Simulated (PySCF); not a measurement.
# [Ag(NCH)6]2+: axial bond length as a parameter

[Ag(NCH)6]2+ holds Ag(II), d9, at total charge +2. The structure is a model geometry with rigid ligands and bond lengths from ionic radii, not a minimum; coordination octahedral, point group Oh, metal–donor distances 2.36 Å.

```
19

Ag    0.0000    0.0000    0.0000
N     0.0000    0.0000    2.3600
C     0.0000    0.0000    3.5100
H     0.0000    0.0000    4.5900
N     0.0000    0.0000   -2.3600
C     0.0000    0.0000   -3.5100
H     0.0000    0.0000   -4.5900
N     2.3600    0.0000    0.0000
C     3.5100    0.0000    0.0000
H     4.5900    0.0000    0.0000
N    -2.3600    0.0000    0.0000
C    -3.5100    0.0000    0.0000
H    -4.5900    0.0000    0.0000
N     0.0000    2.3600    0.0000
C     0.0000    3.5100    0.0000
H     0.0000    4.5900    0.0000
N     0.0000   -2.3600    0.0000
C     0.0000   -3.5100    0.0000
H     0.0000   -4.5900    0.0000
```

Method (PySCF 2.14, density fitting): CASSCF(9,5) with orbitals averaged over all microstates of the shell, strongly contracted NEVPT2 on the averaged canonical orbitals; basis x2c-TZVPall on the metal, x2c-SVPall elsewhere; spin-free X2C; gas phase; spin-orbit coupling by state interaction with the mean-field operator over all roots.

The two bonds along z are scaled, the others stay.

```json
{"axial bond length": "2.124 Å", "group": "D4h", "ground": "2A1g (from 2Eg)", "next state (NEVPT2) / cm⁻¹": "2B1g (from 2Eg) 6832", "orbital energies above the lowest (NEVPT2 fit) / cm⁻¹": "0 269 269 11300 18131", "μeff(300 K) / μB": "2.01"}
{"axial bond length": "2.242 Å", "group": "D4h", "ground": "2A1g (from 2Eg)", "next state (NEVPT2) / cm⁻¹": "2B1g (from 2Eg) 3115", "orbital energies above the lowest (NEVPT2 fit) / cm⁻¹": "0 142 142 11316 14431", "μeff(300 K) / μB": "2.08"}
{"axial bond length": "2.360 Å", "group": "Oh", "ground": "2Eg", "next state (NEVPT2) / cm⁻¹": "2T2g 11379", "orbital energies above the lowest (NEVPT2 fit) / cm⁻¹": "0 0 0 11379 11379", "μeff(300 K) / μB": "2.19"}
{"axial bond length": "2.478 Å", "group": "D4h", "ground": "2B1g (from 2Eg)", "next state (NEVPT2) / cm⁻¹": "2A1g (from 2Eg) 2566", "orbital energies above the lowest (NEVPT2 fit) / cm⁻¹": "0 0 160 9061 11627", "μeff(300 K) / μB": "2.17"}
{"axial bond length": "2.596 Å", "group": "D4h", "ground": "2B1g (from 2Eg)", "next state (NEVPT2) / cm⁻¹": "2A1g (from 2Eg) 4652", "orbital energies above the lowest (NEVPT2 fit) / cm⁻¹": "0 0 331 7248 11900", "μeff(300 K) / μB": "2.16"}
{"axial bond length": "2.832 Å", "group": "D4h", "ground": "2B1g (from 2Eg)", "next state (NEVPT2) / cm⁻¹": "2A1g (from 2Eg) 7668", "orbital energies above the lowest (NEVPT2 fit) / cm⁻¹": "0 0 671 4784 12452", "μeff(300 K) / μB": "2.15"}
```

The geometry is a model, and the complex may not exist in this form. NEVPT2 lifts 2T2g from 8748 to 11379 cm⁻¹; on the d shell alone it tends to overshoot states that fill the eg-type orbitals.

Cost: 6 timed runs behind this (inputs of 19 atoms) took 45 to 56 s of wall time each (median 47 s), on one thread of Arm Neoverse V2. The hosts were shared with other jobs.
